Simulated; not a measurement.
The numbers below are computed, except where a source is named.
Species: Po. Configuration: [Hg] 6p4. Code: a radial shooting solver on a logarithmic mesh with Libxc functionals. Model: Dirac Kohn-Sham, PBE, spin-unpolarised, spherical densities, point nucleus; open shells fill j = l - 1/2 first.

Unscreened Slater integrals over Kohn-Sham orbitals (cm^-1). Large and small components are both included.

F0(6p3/2,6p3/2): 66651
F2(6p3/2,6p3/2): 35208
F0(6p3/2,6p1/2): 71391
G2(6p3/2,6p1/2): 36361
F0(6p3/2,6s1/2): 76917
G1(6p3/2,6s1/2): 42737
F0(6p3/2,5d5/2): 84291
F2(6p3/2,5d5/2): 23711
G1(6p3/2,5d5/2): 8042.2
G3(6p3/2,5d5/2): 6952.8
F0(6p1/2,6p1/2): 77533
F0(6p1/2,6s1/2): 85076
G1(6p1/2,6s1/2): 55527
F0(6p1/2,5d5/2): 96125
G3(6p1/2,5d5/2): 11516
F0(6s1/2,6s1/2): 95755
F0(6s1/2,5d5/2): 113940
G2(6s1/2,5d5/2): 23249
F0(5d5/2,5d5/2): 165860
F2(5d5/2,5d5/2): 86929
F4(5d5/2,5d5/2): 58261

Run time: the run behind this needed 0.25 s on one thread (processor not recorded).
